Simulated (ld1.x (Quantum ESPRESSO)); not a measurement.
Mg: PAW pseudisation with PBE, scalar-relativistic reference atom.

magnesium, PAW, made with ld1.x (Quantum ESPRESSO) 7.5 (PBE, scalar-relativistic). Core [He], reference 2s2 2p6 3s2 3p0. Waves: 2s (bound): rcut 0.95, rcutus 1.05 bohr; 3s (bound): rcut 0.95, rcutus 1.05 bohr; 2p (bound): rcut 1.35, rcutus 1.65 bohr; 3p (bound, empty): rcut 1.35, rcutus 1.65 bohr. Local part: all-electron potential smoothed inside 1.40 bohr (lloc = -1). Core correction: a·sin(br)/r model core, default radius (ld1.x builds one for every PAW set, though the input has nlcc=.false.). Augmentation charge: BESSEL, radius 0.70 bohr.

(1) Estimate the cutoffs (Ry, on a coarse ladder) from which the occupation-weighted sum of valence levels, in a spherical-Bessel basis at the reference potential, stays within 10 and 1 mRy of its value at 400 Ry.

(2) Does the potential have ghost states?

(3) Is the overlap operator S = 1 + Σ q|β⟩⟨β| positive definite (Bessel basis up to 400 Ry)?

Answers

(1) 50 Ry and 80 Ry.

(2) No extra level below or beside the all-electron valence levels (s, p, d, f tested).

(3) Yes: its lowest eigenvalue is 0.11 (p channel).

Test run stopped at test 1 of 7 (negative rho).

Run time: the run behind this took 0.59 s (wall time) on one thread (processor not recorded).
